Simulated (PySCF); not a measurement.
Predicted microwave data (PySCF 2.14.0, PBE0-D3(BJ)/def2-SVP geometry optimisation, gas phase) for one isomer of C5H4F2:

| Property | Result |
| --- | --- |
| Rotational constants | A = 4449, B = 2059, C = 1500 MHz |
| Dipole components | \|μa\| = 1.30 D, \|μb\| = 0.92 D, \|μc\| = 0.89 D |
| Inertial defect | -22.12 u·Å² |
| κ | -0.62 |

Question: Which structure is it? (One computed conformer of each.)
A. `[F:1][CH:2]([F:3])[CH:4]=[C:5]1[CH:6]=[CH:7]1` with F1–C2–C4–C5 126°
B. `[CH:1]#[C:2]/[C:3](=[CH:4]/[F:5])[CH2:6][F:7]` with C2–C3–C6–F7 59°
C. `[CH:1]#[C:2][C:3](=[CH2:4])[CH:5]([F:6])[F:7]` with C2–C3–C5–F6 179°

Answer: C. It is C#CC(=C)C(F)F, an asymmetric top, point group C1. The candidates at the same level (rigid rotor, commonest isotopes):

```csv
SMILES,A (MHz),B (MHz),C (MHz),μa (D),μb (D),μc (D),Δ (u·Å²),point group,rotor
FC(F)C=C1C=C1,7071,1363,1299,4.75,0.06,0.93,-53.09,near Cs,near-prolate asymmetric top
C#C/C(=C/F)CF,3186,2146,1345,0.19,1.51,0.90,-18.31,C1,asymmetric top
C#CC(=C)C(F)F,4449,2059,1500,1.30,0.92,0.89,-22.12,C1,asymmetric top
```

`C#C/C(=C/F)CF` has A 28 % too low; `FC(F)C=C1C=C1` has A 59 % too high. No structure here is proved a minimum.

Cost: 3 timed runs behind this (PBE0-D3(BJ)/def2-SVP geometry optimisation; inputs of 11 atoms) needed 38 to 56 s of wall time each, on one thread of Arm Neoverse V1. The hosts were shared, so the times are rough.
